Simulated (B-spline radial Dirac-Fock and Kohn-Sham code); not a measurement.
**Compton profile of No**

System: neutral nobelium in the configuration [Rn] 5f12 6d2 7s2 (not the ground configuration).

Model: the impulse approximation on Dirac-Fock orbitals of the configuration average with a finite nucleus. Program: a radial atomic solver. pz is in atomic units of momentum; subshell profiles are per electron, for a selection of subshells; open shells are spread over both j values by their weights.

```tsv
pz	J total	J 2p1/2	J 3p1/2	J 4p1/2	J 7s1/2
0.2	12.27	0.0107	0.0289	0.0603	1.04
0.3	11.39	0.0107	0.0289	0.0603	0.635
0.4	10.66	0.0107	0.0289	0.0603	0.333
0.5	10.13	0.0107	0.0289	0.0603	0.161
0.6	9.726	0.0107	0.0289	0.0603	0.0848
0.8	9.050	0.0107	0.0289	0.0603	0.0555
1	8.370	0.0107	0.0289	0.0603	0.0533
1.2	7.708	0.0107	0.0289	0.0603	0.0422
1.4	7.124	0.0107	0.0289	0.0602	0.0279
1.6	6.643	0.0107	0.0289	0.0601	0.0164
1.8	6.256	0.0107	0.0288	0.0599	0.00927
2	5.938	0.0107	0.0288	0.0597	0.00558
2.5	5.290	0.0107	0.0288	0.0590	0.00357
3	4.678	0.0107	0.0288	0.0577	0.00341
4	3.505	0.0107	0.0286	0.0533	0.00159
5	2.664	0.0107	0.0283	0.0466	0.000542
7	1.861	0.0107	0.0271	0.0295	0.000385
10	1.238	0.0106	0.0234	0.0103	9.63e-05
15	0.6354	0.0103	0.0144	0.00441	4.77e-05
20	0.3678	0.00977	0.00671	0.00362	1.48e-05
30	0.1516	0.00783	0.00133	0.000676	4.94e-06
40	0.07466	0.00557	0.00101	0.000249	2.60e-06
60	0.02509	0.00237	0.000676	0.000189	< 1e-6
100	0.006318	0.000432	0.000134	3.90e-05	< 1e-6
```

Task: What is the peak value J(0), and which subshell contributes most to it?

Result: J(0) = 13.38. The 7s1/2 subshell gives the largest part, 24 %.

Mean momentum ⟨p⟩ by subshell (a.u.): 1s1/2 138, 2s1/2 48.9, 2p1/2 62.8, 2p3/2 46.7, 3s1/2 23.7, 3p1/2 28.1, 3p3/2 23.3, 3d3/2 28.0, 3d5/2 26.7, 4s1/2 12.7, 4p1/2 14.4, 4p3/2 12.4, 4d3/2 14.1, 4d5/2 13.5, 4f5/2 15.0, 4f7/2 14.7, 5s1/2 6.64, 5p1/2 7.17, 5p3/2 6.23, 5d3/2 6.44, 5d5/2 6.17, 5f5/2 5.33, 5f7/2 5.17, 6s1/2 2.84, 6p1/2 2.89, 6p3/2 2.29, 6d3/2 1.53, 6d5/2 1.41, 7s1/2 0.706.

Values without a named source are computed, but for edge energies of neutral atoms, which are taken from tables.
